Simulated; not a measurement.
A set of 12 reactions (atomization), with CCSD(T)/CBS values in kJ/mol:

| reaction | ΔE |
| --- | --- |
| `NCO[SiH2]N` → C• + 8 H• + 2 N• + O• + Si• | 4680.1 |
| `N[SiH2]B(N)O` → B• + 7 H• + 2 N• + O• + Si• | 4376.7 |
| `[SiH3][SiH]1N[SiH2]1` → 7 H• + N• + 3 Si• | 3270.8 |
| `C[O][SbH][CH3]` → 2 C• + 7 H• + O• + Sb• | 3760.2 |
| `Cl[SiH2]CBr` → Br• + C• + Cl• + 4 H• + Si• | 2559.1 |
| `CC1=[CH][AlH][CH2]1` → Al• + 4 C• + 7 H• | 4699.4 |
| `[TeH][SiH]1CC1` → 2 C• + 6 H• + Si• + Te• | 3403.7 |
| `CO[B](F)[GaH2]` → B• + C• + F• + Ga• + 5 H• + O• | 3605.6 |
| `O/C(Cl)=N/[SiH3]` → C• + Cl• + 4 H• + N• + O• + Si• | 3175.8 |
| `O/C=[C](/Cl)[GaH2]` → 2 C• + Cl• + Ga• + 4 H• + O• | 3061.9 |
| `C[O][Ga]([F])[GaH2]` → C• + F• + 2 Ga• + 5 H• + O• | 3195.8 |
| `[SH][Ga]([Br])[Br]` → 2 Br• + Ga• + H• + S• | 1334.5 |

Isolated molecules relaxed with PBE0-D4/def2-TZVP; ΔE leaves out vibrations. CCSD(T)/CBS adds triple-zeta CCSD(T) − MP2 to the extrapolated MP2 energy (def2 sets, frozen cores). This one scheme is used for every species, atoms too. For atomizations the MP2-based limit and the directly extrapolated one differ by several kJ/mol either way, and by 10 to 25 for some Ge, Se and Sn compounds, so smaller differences from it don't rank the levels. Double bonds are as drawn, so ΔE can hold a change between cis and trans. DFT in def2-TZVPP. B3LYP here is the variant with VWN-RPA as its local correlation; programs differ in this. HSE06 is defined as in plane-wave codes. No spin–orbit coupling; open shells (•) take unrestricted orbitals. Spin–orbit coupling would lower the free atoms: a little for Al, B, C, Cl, F, O, S, Si; clearly for Br, Ga; strongly for Te. def2 core potentials past Kr. For Br, Ga, Sb, Te outer-core shells are correlated without core-valence functions, so the limit isn't a true one: a few kJ/mol of doubt a bond, and 10 to 20 or more in all where bonds break to atoms. Scalar relativity is left out up to krypton. Each species was taken in one conformer, which may not be the lowest. Close contacts that the SMILES don't draw, and that count in the energies: H···Si 1.63 Å in `[SiH3][SiH]1N[SiH2]1`; Ga···O 2.36 Å in `O/C=[C](/Cl)[GaH2]`.

Give the mean, mean absolute and largest difference (level minus CCSD(T)/CBS, kJ/mol) for: LDA (SPW92), r2SCAN-D4, B3LYP-D4, r2SCANh-D4, BHLYP-D4, PBE, BLYP, r2SCAN, HSE06, HF/def2-SVP, MP2/def2-TZVPP, CCSD/def2-TZVPP, HF/CBS(def2), CCSD/CBS(def2). (Best estimate.)

The calculation gave: 
```tsv
level	mean	mean absolute	largest
LDA (SPW92)	500.4	500.4	676.5
r2SCAN-D4	3.3	13.1	29.9
B3LYP-D4	-13.0	19.4	-57.1
r2SCANh-D4	-20.1	21.5	-59.1
BHLYP-D4	-110.7	110.7	-145.3
PBE	31.5	41.2	84.9
BLYP	-65.7	65.7	-109.5
r2SCAN	-1.9	13.8	-33.4
HSE06	-24.0	29.0	-59.4
HF/def2-SVP	-981.0	981.0	-1441.6
MP2/def2-TZVPP	-43.1	45.9	-121.2
CCSD/def2-TZVPP	-149.7	149.7	-211.7
HF/CBS(def2)	-979.6	979.6	-1413.0
CCSD/CBS(def2)	-55.0	55.0	-69.5
```

The largest T1 diagnostic in the set is 0.018, for Al• (customary mark 0.045).

CCSD(T)/CBS is a level of theory with its own doubt, and the functionals carry their triple-zeta basis error, so these figures describe this set and don't rank the functionals.

Wall-clock times of runs on species here (5 to 13 atoms): PBE0-D4/def2-TZVPP single point (12 runs), 1.2 to 7.5 s each on 2 to 4 threads; r2SCAN-D4/def2-TZVPP single point (12 runs), 1.7 to 9.6 s each on 2 to 4 threads; B3LYP-D4/def2-TZVPP single point (12 runs), 1.9 to 13 s each on 2 to 4 threads; CCSD(T)/def2-SVP single point (12 runs), 2 to 12 s each on 2 to 4 threads, plus one NVIDIA H100 GPU for one of the runs; PBE0-D4/def2-TZVP relaxation (12 runs), 17 s to 3.1 min each on 2 to 4 threads, plus one NVIDIA H100 GPU for one of the runs; PBE0-D4/def2-TZVP vibrational analysis (12 runs), 68 s to 4.2 min each on 2 to 4 threads, plus one NVIDIA H100 GPU for one of the runs. They ran on various AMD EPYC, Arm Neoverse and Intel Xeon processors. The hosts and some GPUs were shared, so the times are rough. The program was a development build.
